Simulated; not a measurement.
Reactions of CH$_{6}$GeTe (`C[Te][GeH3]`).

Computed with an electronic-structure code on PBE0-D4/def2-TZVP structures; ΔE is electronic, products minus reactants. CBS: MP2 limit from def2 TZ/QZ plus the TZ coupled-cluster correction, frozen cores. This one scheme is used for every species, atoms too. DFT in def2-TZVPP. Open shells (•) are unrestricted, without spin–orbit coupling. Spin–orbit coupling would lower the free atoms: a little for C; clearly for Ge; strongly for Te. Elements past krypton have def2 core potentials. For Ga, Ge, I, Sb, Te outer-core shells are correlated without core-valence functions, so the limit isn't a true one: a few kJ/mol of doubt a bond, and 10 to 20 or more in all where bonds break to atoms. Scalar relativity is left out up to krypton. Each species was taken in one conformer, which may not be the lowest. Close contacts that the SMILES don't draw, and that count in the energies: S···B 2.15 Å in `CBCS`.

```json
{"reaction": "`C[Te][GeH3]` + `BCS` → `[GeH3][TeH]` + `CBCS`", "PBE0-D4 (kJ/mol)": "-81", "PBE-D4 (kJ/mol)": "-84", "B2PLYP (kJ/mol)": "-68"}
{"reaction": "`C[Te][GeH3]` + `O[SiH3]` → `C[Te][SiH2]O` + GeH₄", "PBE0-D4 (kJ/mol)": "0", "PBE-D4 (kJ/mol)": "-2", "B2PLYP (kJ/mol)": "6"}
{"reaction": "`C[Te][GeH3]` + `[CH3][SbH][SH]` → `C[S][SbH][CH3]` + `[GeH3][TeH]`", "PBE0-D4 (kJ/mol)": "14", "PBE-D4 (kJ/mol)": "15", "B2PLYP (kJ/mol)": "17"}
{"reaction": "`C[Te][GeH3]` → C• + Ge• + 6 H• + Te•", "PBE0-D4 (kJ/mol)": "2652", "PBE-D4 (kJ/mol)": "2675", "B2PLYP (kJ/mol)": "2627"}
{"reaction": "`C[Te][GeH3]` + `C=NC(C)=S` → `C[Te]C(C)=S` + `C=[N][GeH3]`", "PBE0-D4 (kJ/mol)": "69", "PBE-D4 (kJ/mol)": "60", "B2PLYP (kJ/mol)": "58"}
{"reaction": "`C[Te][GeH3]` + `O[CH2][GaH2]` → `[CH3][GaH][CH2]O` + `[GeH3][TeH]`", "PBE0-D4 (kJ/mol)": "-35", "PBE-D4 (kJ/mol)": "-36", "B2PLYP (kJ/mol)": "-33"}
{"reaction": "`C[Te][GeH3]` + `[SiH3][SiH2]I` → `C[Te][SiH2][SiH3]` + `[GeH3][I]`", "PBE0-D4 (kJ/mol)": "2", "PBE-D4 (kJ/mol)": "2", "B2PLYP (kJ/mol)": "5"}
```

**Question.** Give the CCSD(T)/CBS values in the same order. (An estimate is asked.)

**Answer.** The calculation gave: -66, 3, 20, 2689, 53, -33, 5 kJ/mol.

Largest T1 diagnostic: 0.017, for `C=NC(C)=S`.

Wall-clock times of runs on species here (5 to 12 atoms): PBE-D4/def2-TZVPP single point (17 runs), 0.7 to 5.5 s each; PBE0-D4/def2-TZVPP single point (17 runs), 0.7 to 6.5 s each; PBE0-D4/def2-TZVP relaxation (17 runs), 2.5 s to 4.6 min each; PBE0-D4/def2-TZVP vibrational analysis (14 runs), 13 s to 3.7 min each; CCSD(T)/def2-TZVPP single point (17 runs), 2.8 s to 9.5 min each. They ran on 2 to 4 threads of various AMD EPYC, Arm Neoverse and Intel Xeon processors (where recorded). Some hosts were shared with other jobs. The program was a development build.
